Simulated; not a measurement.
Reactions of `N[SiH2][TeH]`.

Program: an electronic-structure code. Geometries: PBE0-D4/def2-TZVP. ΔE: electronic, gas phase. CCSD(T)/CBS adds triple-zeta CCSD(T) − MP2 to the extrapolated MP2 energy (def2 sets, frozen cores). This one scheme is used for every species. Double bonds are as drawn, so ΔE can hold a change between cis and trans. Functionals use def2-TZVPP. def2 core potentials past Kr. For Ga, Te outer-core shells are correlated without core-valence functions, which leaves a few kJ/mol of doubt a bond. Scalar relativity is left out up to krypton. One conformer a species, not always the lowest.

```
                                                        reaction  ωB97X-V (kcal/mol)  PBE0-D4 (kcal/mol)  MP2/CBS(def2) (kcal/mol)  CCSD(T)/CBS(def2) (kcal/mol)
    `N[SiH2][TeH]` + `N[SiH](N)Cl` → `N[SiH2]N[SiH](N)Cl` + H₂Te                -3.0                -0.8                      -0.5                          -1.9
             `N[SiH2][TeH]` + `FCCCS` → `N[SiH2]CCF` + `SC[TeH]`                18.3                19.4                      17.8                          17.6
       `N[SiH2][TeH]` + `C/C=N/CF` → `C/C=N\C[TeH]` + `N[SiH2]F`               -25.9               -24.4                     -32.4                         -29.9
                    `N[SiH2][TeH]` + `C=N` → `C=N[SiH2]N` + H₂Te                 3.7                 6.0                       5.9                           5.0
 `N[SiH2][TeH]` + `O=COC[SiH3]` → `N[SiH2]OC[SiH3]` + `O=C[TeH]`                 4.4                 5.3                       2.5                           2.1
`N[SiH2][TeH]` + `C[BH][GaH2]` → `C[B]([GaH2])[TeH]` + `N[SiH3]`                -2.7                -3.3                      -5.4                          -5.0
                    `N[SiH2][TeH]` + `CCO` → `CCO[SiH2]N` + H₂Te               -11.7                -8.1                      -9.2                         -10.5
   `N[SiH2][TeH]` + `NC[SiH2]F` → `NC([TeH])[SiH2]F` + `N[SiH3]`                21.2                20.3                      19.3                          19.5
```

Largest T1 diagnostic: 0.016, for `O=C[TeH]`.

Wall-clock times of runs on species here (3 to 14 atoms): PBE0-D4/def2-TZVPP single point (22 runs), 0.25 to 21 s each on 2 to 4 threads, plus one NVIDIA H100 GPU for one of the runs; PBE0-D4/def2-TZVP vibrational analysis (15 runs), 1.5 s to 3.2 min each on 2 to 4 threads. They ran on various AMD EPYC, Arm Neoverse and Intel Xeon processors (where recorded). Some hosts and some GPUs were shared, so the times are rough. The program was a development build.
